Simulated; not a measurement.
**MP2, SCS-MP2 and SOS-MP2 from spin components**

System: C6H14B, charge +1, singlet, at a GFN2-xTB geometry (a state made from the parent by changing its charge). Level: the program with MP2/6-31G. Sums are taken with unrounded values, so a last digit can differ.

Input for the program:
Input:
```yaml
crystal:
  periodic: [false, false, false]
  atoms:
    - {symbol: C, position_ang: [-2.32616295, -1.08860947, 0.55634532]}
    - {symbol: C, position_ang: [-1.34362970, -0.70306038, -0.43238568]}
    - {symbol: B, position_ang: [0.05146524, -0.22426820, -0.22094325]}
    - {symbol: C, position_ang: [0.35849703, 1.32689589, -0.03041121]}
    - {symbol: C, position_ang: [-0.80759632, 2.28514476, 0.15813104]}
    - {symbol: C, position_ang: [1.29928609, -1.21794760, -0.21644164]}
    - {symbol: C, position_ang: [2.67752649, -0.61603859, -0.00734129]}
    - {symbol: H, position_ang: [-1.94350072, -1.10742686, 1.57286319]}
    - {symbol: H, position_ang: [-3.18105641, -0.40227735, 0.49152355]}
    - {symbol: H, position_ang: [-2.77147817, -2.05409315, 0.29082265]}
    - {symbol: H, position_ang: [-1.71325019, -0.72706126, -1.45692747]}
    - {symbol: H, position_ang: [0.92898514, 1.61354039, -0.91999808]}
    - {symbol: H, position_ang: [1.05139283, 1.42536779, 0.80877176]}
    - {symbol: H, position_ang: [-1.47378036, 2.28506970, -0.70048760]}
    - {symbol: H, position_ang: [-0.41937976, 3.29461408, 0.28059690]}
    - {symbol: H, position_ang: [-1.38192065, 2.04476944, 1.04908082]}
    - {symbol: H, position_ang: [1.28050917, -1.75765258, -1.16725081]}
    - {symbol: H, position_ang: [1.10899677, -1.96940341, 0.55507275]}
    - {symbol: H, position_ang: [3.42028447, -1.41076326, -0.05522584]}
    - {symbol: H, position_ang: [2.76733441, -0.14169839, 0.96624108]}
    - {symbol: H, position_ang: [2.92201324, 0.11004846, -0.77774603]}
basis:
  gaussian:
    orbitals: 6-31G
total_charge: 1
magnetization: {spin_polarized: false}
correlation: {method: mp2}
```

It gave an SCF energy of -259.659785 Eh, a same-spin correlation energy of -0.121741 Eh and an opposite-spin one of -0.454144 Eh.

Question: Work out the MP2, SCS-MP2 (6/5 and 1/3) and SOS-MP2 (1.3 and 0) correlation and total energies.

Answer: MP2: -0.454144 + (-0.121741) = -0.575885 Eh, total -260.235670 Eh, as the program printed. SCS-MP2: 1.2 × (-0.454144) + (-0.121741)/3 = -0.585553 Eh, total -260.245338 Eh. SOS-MP2: 1.3 × (-0.454144) = -0.590387 Eh, total -260.250172 Eh. Opposite spins carry 79 % of the MP2 correlation; same-spin pairs are already kept apart by exchange.
